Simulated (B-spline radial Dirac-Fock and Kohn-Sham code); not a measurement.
Auger decay of the 1s hole in Ra⁺

System: Ra⁺, [Rn] 7s1.

The run's input, task.json:

```json
{"items": [{
  "Z": 88,
  "q": 1,
  "cfg": [[1, 0, 2], [2, 0, 2], [2, 1, 6], [3, 0, 2], [3, 1, 6], [3, 2, 10], [4, 0, 2], [4, 1, 6], [4, 2, 10], [4, 3, 14], [5, 0, 2], [5, 1, 6], [5, 2, 10], [6, 0, 2], [6, 1, 6], [7, 0, 1]],
  "A": 226,
  "rrms": 5.7211,
  "do": ["binding", "quiet", "decay"],
  "holes": ["K", "L1", "L2", "L3", "M1", "M2", "M3", "M4", "M5", "N1", "N2", "N3", "N4", "N5", "N6", "N7"]
}]}
```

Run with: `python xray_run.py task.json out`

Model: independent-particle radiative and Coulomb Auger rates from relativistic LDA hole-state orbitals, with Dirac-Fock energies. Program: a radial atomic solver. Kinetic energies are configuration averages from the vacuum level; the two-hole energies are estimated from single-hole states. The rates lack the Breit term, which in heavy atoms raises K-L1L1 and K-L1L2.

| transition | kinetic energy (eV) | width (meV) | share (%) |
| --- | --- | --- | --- |
| K-L1L1 | 65128.7 | 179 | 9.4 |
| K-L1L2 | 65888.5 | 277 | 14.4 |
| K-L2L2 | 66550.9 | 20.8 | 1.1 |
| K-L1L3 | 68959.1 | 172 | 9.0 |
| K-L2L3 | 69653.6 | 384 | 20.0 |
| K-L3L3 | 72718.7 | 131 | 6.8 |
| K-L1M1 | 79717.0 | 73.1 | 3.8 |
| K-L1M2 | 80039.9 | 64.0 | 3.3 |
| K-L2M1 | 80460.7 | 45.4 | 2.4 |
| K-L1M3 | 80753.1 | 41.7 | 2.2 |
| K-L2M3 | 81501.0 | 78.3 | 4.1 |
| K-L1N1 | 83391.3 | 19.0 | 1.0 |
| K-L3M1 | 83504.7 | 27.4 | 1.4 |
| K-L1N2 | 83539.6 | 16.6 | 0.9 |
| K-L1N3 | 83724.1 | 10.7 | 0.6 |
| K-L3M2 | 83832.0 | 68.5 | 3.6 |
| K-L2N1 | 84143.6 | 11.2 | 0.6 |
| K-L2N3 | 84477.4 | 19.4 | 1.0 |
| K-L3M3 | 84549.2 | 53.8 | 2.8 |
| K-L3M4 | 85070.9 | 13.0 | 0.7 |
| K-L3N2 | 87333.3 | 16.8 | 0.9 |
| K-L3N3 | 87518.6 | 13.4 | 0.7 |
| K-M1M2 | 94500.2 | 10.7 | 0.6 |
| K-M2M3 | 95531.4 | 14.2 | 0.7 |

The listed channels hold 92 % of the non-radiative rate. Summed by principal shells, of 1.92 eV in all: KLL 60.7 %, KLM 26.2 %, KLN 6.7 %, KMM 2.7 %, KLO 1.5 %, KMN 1.4 %.

Values without a named source are computed, but for edge energies of neutral atoms, which are taken from tables.
